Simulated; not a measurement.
Results of a calculation; reference values are marked as such.
Neutral roentgenium, 111 electrons, occupied as [Rn] 5f14 6d10 7s1 (a chosen configuration; the ground configuration is not known).

Level of theory: non-relativistic Kohn-Sham, exchange-only PBE, spin-polarised, spherical densities, point nucleus; open shells are filled with parallel spins first (spin-orbit coupling, left out, can overturn this in heavy ions); relativity is left out, which matters for an element this heavy (a radial shooting solver on a logarithmic mesh with Libxc functionals).

Energy parts (hartree):
part                   energy
total             -40074.2255
kinetic            40074.2255
electron-nucleus  -95027.5530
Hartree            15463.8723
exchange            -584.7703

Orbitals (lengths in bohr, moments of r in powers of bohr; <r^-3> diverges for s and p1/2):
| orbital | occ. | eigenvalue (hartree) | <r^4> | <r^-3> |
|---|---|---|---|---|
| 1s up | 1 | -5451.710 | 1.537e-07 | - |
| 1s down | 1 | -5451.710 | 1.537e-07 | - |
| 2s up | 1 | -982.2997 | 0.00002333 | - |
| 2s down | 1 | -982.2998 | 0.00002333 | - |
| 2p up | 3 | -956.2543 | 0.00001431 | 50540 |
| 2p down | 3 | -956.2543 | 0.00001431 | 50540 |
| 3s up | 1 | -263.5955 | 0.0007081 | - |
| 3s down | 1 | -263.5955 | 0.0007081 | - |
| 3p up | 3 | -250.3122 | 0.0006028 | 11900 |
| 3p down | 3 | -250.3122 | 0.0006028 | 11900 |
| 3d up | 5 | -225.4742 | 0.0003701 | 2210 |
| 3d down | 5 | -225.4742 | 0.0003701 | 2210 |
| 4s up | 1 | -73.70083 | 0.01197 | - |
| 4s down | 1 | -73.70075 | 0.01197 | - |
| 4p up | 3 | -67.16582 | 0.01184 | 3363 |
| 4p down | 3 | -67.16575 | 0.01184 | 3363 |
| 4d up | 5 | -54.87738 | 0.01121 | 587.8 |
| 4d down | 5 | -54.87734 | 0.01121 | 587.8 |
| 4f up | 7 | -37.55839 | 0.009051 | 166.4 |
| 4f down | 7 | -37.55836 | 0.009051 | 166.4 |
| 5s up | 1 | -17.61811 | 0.1712 | - |
| 5s down | 1 | -17.61801 | 0.1712 | - |
| 5p up | 3 | -14.77044 | 0.1926 | 940.1 |
| 5p down | 3 | -14.77031 | 0.1926 | 940.1 |
| 5d up | 5 | -9.59880 | 0.2545 | 146.7 |
| 5d down | 5 | -9.59863 | 0.2545 | 146.7 |
| 5f up | 7 | -3.00807 | 0.5285 | 30.99 |
| 5f down | 7 | -3.00789 | 0.5284 | 30.99 |
| 6s up | 1 | -2.59013 | 3.566 | - |
| 6s down | 1 | -2.59049 | 3.554 | - |
| 6p up | 3 | -1.67087 | 5.333 | 174.2 |
| 6p down | 3 | -1.67065 | 5.286 | 174.5 |
| 6d up | 5 | -0.28376 | 28.17 | 15.36 |
| 6d down | 5 | -0.27662 | 25.90 | 15.72 |
| 7s up | 1 | -0.13143 | 481.0 | - |
| 7s down | 0 | -0.10329 | 478.1 | - |

The highest occupied level is 7s up at -3.577 eV. The density falls to 0.001 e/bohr^3 at r = 4.61 bohr. The electron density at the nucleus is 9.933e+05 e/bohr^3.

Timing: the run behind this took 0.33 s (wall time) on one thread (processor not recorded).
